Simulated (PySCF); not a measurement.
Isomers C7H7F3:

A. `C=C1CC[C@H]1C(F)=C(F)F`
B. SMILES C=C/C=C\C(=C)C(F)(F)F
C. `C=CC(=C)C(=C)C(F)(F)F`
D. `CC1=CC/1=C(/C)C(F)(F)F`
E. SMILES C(F)(F)[C@@]12C=CC[C@]1(F)C2

Spectrum 1. 1H NMR (300 MHz, computed): δ 7.94 (s, 1H), 2.55 (s, 3H), 2.00 (s, 3H). 13C{1H} NMR (computed): δ 146.7 (C), 136.7 (C), 135.2 (CH), 125.3 (C), 81.7 (C), 15.9 (CH3), 13.4 (CH3).

Spectrum 2. 1H NMR (300 MHz, computed): δ 5.53 (m, 1H), 5.47 (m, 1H), 3.81 (m, 1H), 2.83 (m, 1H), 2.82 (m, 1H), 2.42 (m, 1H), 2.28 (m, 1H). 13C{1H} NMR (computed): δ 166.5 (C), 157.0 (C), 138.5 (C), 118.1 (CH2), 41.7 (CH), 29.7 (CH2), 20.3 (CH2).

Spectrum 3. 1H NMR (300 MHz, computed): δ 7.58 (m, 1H), 6.31 (m, 1H), 6.26 (m, 1H), 6.07 (m, 1H), 5.78 (m, 1H), 5.76 (m, 1H), 5.69 (m, 1H). 13C{1H} NMR (computed): δ 144.2 (C), 142.2 (CH), 140.3 (CH), 133.0 (C), 132.5 (CH2), 132.2 (CH2), 128.7 (CH).

Spectrum 4. 1H NMR (300 MHz, computed): δ 6.44 (m, 1H), 5.99 (m, 1H), 5.75 (m, 1H), 3.23 (m, 1H), 2.91 (m, 1H), 1.71 (m, 1H), 0.43 (m, 1H). 13C{1H} NMR (computed): δ 140.5 (CH), 136.9 (CH), 121.5 (CH), 89.2 (C), 44.8 (C), 44.3 (CH2), 27.2 (CH2).

Spectrum 5. 1H NMR (300 MHz, computed): δ 6.77 (m, 1H), 6.55 (m, 1H), 6.09 (m, 1H), 5.80 (m, 1H), 5.79 (m, 1H), 5.66 (m, 1H), 5.65 (m, 1H). 13C{1H} NMR (computed): δ 147.8 (C), 146.3 (CH), 145.9 (C), 132.9 (C), 132.2 (CH2), 126.0 (CH2), 125.5 (CH2).

One conformer, non-relativistic Hamiltonian, in vacuum, rapidly exchanging positions averaged. σ from GIAO-PBE0/pcSseg-1; geometry: GFN2-xTB; PySCF 2.14.

References, each an isolated molecule treated in the same way: 1H (σref 31.72) and 13C (σref 186.93) vs TMS. Splittings of carbon signals by F and P are missing where no couplings were computed. Where no couplings were computed, multiplicities follow the n + 1 count of equivalent neighbours, and m marks all less simple cases (inequivalent or close neighbours, rings, F or P nearby). Shifts are as computed. Against solution values, carbons near 30 ppm lie about +3 ppm off and those near 130 ppm about +5 ppm. Of 1211 compounds with measured shifts, 218 miss one by over three times the rms of a fit or turn the order of signals round; such compounds aren't used in these exercises.

Question: Which spectrum belongs to which compound?

Answer: 1–D, 2–A, 3–B, 4–E, 5–C.

- Spectrum 1 (D): 7 13C signals; δC 146.7 is a fully substituted alkene carbon; δC 136.7 is a CF3 carbon.
- Spectrum 2 (A): 7 13C signals; δC 157.0 is a fully substituted alkene carbon; δC 138.5 is a fully substituted alkene carbon.
- Spectrum 3 (B): 7 13C signals; δC 144.2 is a fully substituted alkene carbon; δC 142.2 is an alkene CH.
- Spectrum 4 (E): 7 13C signals; δC 140.5 is an alkene CH; δC 136.9 is an alkene CH.
- Spectrum 5 (C): 7 13C signals; δC 147.8 is a fully substituted alkene carbon; δC 146.3 is an alkene CH.

Timing: 5 timed runs behind this (PBE0/pcSseg-1 NMR shielding; inputs of 17 atoms) took 30 to 88 s of wall time each (median 64 s), on one thread of Arm Neoverse N1 (where recorded). Some hosts were shared, so the times are rough.
